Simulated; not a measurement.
All-electron atom: Pm32+ in [Ar] 3d10 4s1 (the NIST ground configuration).

Method: Dirac Kohn-Sham, LDA (Slater exchange, Perdew-Zunger correlation), spin-unpolarised, spherical densities, finite nucleus; Fermi nuclear charge, rms radius 4.962 fm; computed with a radial shooting solver on a logarithmic mesh with Libxc functionals.

Energy parts (hartree):
| part | energy |
|---|---|
| total | -9458.2287 |
| kinetic | 10259.0975 |
| electron-nucleus | -21738.1978 |
| Hartree | 2200.2648 |
| exchange-correlation | -179.3932 |

Orbitals (lengths in bohr, moments of r in powers of bohr; r(90%) holds 90 % of the orbital's charge):
orbital  occ.  eigenvalue (hartree)      <r>      <r^2>  <1/r>  r(90%)
1s1/2       2             -1696.551  0.02319  0.0007326  67.37  0.0419
2s1/2       2             -312.6171  0.09832    0.01146  16.01   0.153
2p1/2       2             -298.7725  0.08228   0.008351  16.00   0.135
2p3/2       4             -278.1064  0.08876   0.009586  14.32   0.144
3s1/2       2             -100.1649   0.2559    0.07485  5.913   0.375
3p1/2       2             -94.27060   0.2449    0.06959  5.837   0.367
3p3/2       4             -89.93950   0.2566    0.07619  5.416   0.383
3d3/2       4             -79.82041   0.2270    0.06037  5.295   0.353
3d5/2       6             -78.86178   0.2307    0.06218  5.189   0.357
4s1/2       1             -47.48067   0.5179     0.3014  2.849   0.732

The highest occupied level is 4s1/2 at -1292.0 eV. The density falls to 0.001 e/bohr^3 at r = 1.11 bohr. For comparison, the ionisation energy in NIST's Atomic Spectra Database is 1309 eV (semi-empirical). In exact Kohn-Sham theory the highest level is minus the ionisation energy, but local and semilocal functionals leave it too shallow, through self-interaction and a potential that decays too fast; potentials with the right tail come closer.

Beside tabulated values, note that spin-unpolarised runs miss the spin-polarisation part of the exchange energy of open shells.

Timing: the run behind this needed 0.07 s of wall time on one thread (processor not recorded).
